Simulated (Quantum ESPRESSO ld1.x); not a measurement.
W XVIII, configuration [Kr] 4d10 4f11. Calculated with ld1.x of Quantum ESPRESSO 7.5: scalar-relativistic Kohn-Sham, LDA (Slater exchange, VWN5 correlation), spin-polarised, spherical densities, point nucleus; open shells are filled with parallel spins first.

Radial electron density D(r) = 4 pi r^2 rho(r):

r (bohr)   D(r) (e/bohr)   spin D(r)
0.0008691          6.201  -0.0000551
0.0009878          7.557  -0.0000670
0.001123           9.186  -0.0000813
0.001266           11.00  -0.0000972
0.001439           13.30   -0.000117
0.001635           16.02   -0.000141
0.001844           19.00   -0.000166
0.002095           22.70   -0.000198
0.002381           26.97   -0.000234
0.002685           31.54   -0.000272
0.003052           37.04   -0.000318
0.003468           43.16   -0.000369
0.003911           49.45   -0.000420
0.004445           56.64   -0.000478
0.005052           64.19   -0.000539
0.005696           71.40   -0.000598
0.006473           78.94   -0.000660
0.007357           85.98   -0.000723
0.008295           91.77   -0.000781
0.009428           96.66   -0.000848
0.01072            99.87   -0.000924
0.01208            101.1    -0.00102
0.01373            100.6    -0.00115
0.01561            98.31    -0.00136
0.0176             95.24    -0.00164
0.02               91.91    -0.00208
0.02273            89.77    -0.00267
0.02563            90.01    -0.00338
0.02913            93.61    -0.00426
0.03311            100.9    -0.00518
0.03733            110.4    -0.00592
0.04242            121.6    -0.00628
0.04822            131.0    -0.00581
0.05436            135.7    -0.00407
0.06179            134.6    0.000107
0.07022            127.5     0.00846
0.07918            117.8      0.0233
0.08999            108.5      0.0531
0.1023             104.8       0.110
0.1153             108.0       0.205
0.1311             116.1       0.381
0.149              123.0       0.669
0.168              122.5        1.08
0.1909             111.5        1.68
0.217              92.83        2.48
0.2446             75.29        3.35
0.278              64.08        4.35
0.316              63.33        5.26
0.3563             68.63        5.88
0.4049             73.41        6.16
0.4602             71.26        5.94
0.5189             61.75        5.33
0.5897             46.59        4.36
0.6703             30.81        3.26
0.7557             18.60        2.25
0.8589             9.592        1.36
0.9762             4.342       0.713
1.101              1.822       0.338
1.251             0.6210       0.127
1.422             0.1768      0.0387
1.603            0.04482      0.0101
1.822           0.008098     0.00185

D(r) has 4 maxima, at r = 0.0124, 0.0566, 0.158, 0.418 bohr, and minima at 0.0238, 0.102, 0.299 bohr, inside which lie 1.90, 11.09, 30.01 electrons.

Time and hardware: the calculation behind this took 0.81 s of wall time on one thread (processor not recorded).
